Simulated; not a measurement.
Q: Excited configurations of Hs: one electron is placed in a higher orbital outside [Rn] 5f14 6d5 7s2. The ground configuration is [Rn] 5f14 6d6 7s2. Method: scalar-relativistic Kohn-Sham, PBE, spin-polarised, spherical densities, point nucleus; open shells are filled with parallel spins first (spin-orbit coupling, left out, can overturn this in heavy ions); computed with a radial shooting solver on a logarithmic mesh with Libxc functionals. Excitation = E - E(ground); binding = E(ion) - E, where the ion is the core of charge +1; n* = 1/sqrt(2 binding) in atomic units, and the quantum defect is n - n*.

| outer orbital | excitation (eV) | binding (eV) | n* | quantum defect | eigenvalue (eV) | <r> (bohr) |
|---|---|---|---|---|---|---|
| 6f | 6.940 | 0.971 | 3.744 | 2.256 | -0.476 | 16.47 |
| 7p | 2.915 | 4.996 | 1.650 | 5.350 | -2.547 | 4.225 |
| 7d | 6.234 | 1.677 | 2.849 | 4.151 | -0.802 | 10.03 |

Estimate the row for 7f.

A: excitation (eV) 7.229; binding (eV) 0.682; n* 4.468; quantum defect 2.532; eigenvalue (eV) -0.406; <r> (bohr) 27.76. The Delta-SCF ionisation energy is 7.910 eV (NIST Atomic Spectra Database: 7.6 eV, semi-empirical). Self-interaction in the functional shifts the binding energies and quantum defects, so they are the method's values and not measured ones. Open shells are spherical and high-spin; term and fine-structure splittings are not resolved. Spin-orbit splitting is averaged out at the scalar-relativistic level.

Time and hardware: 6 timed runs behind this took 0.39 to 1 s of wall time each (median 0.49 s), on one thread (processor not recorded).
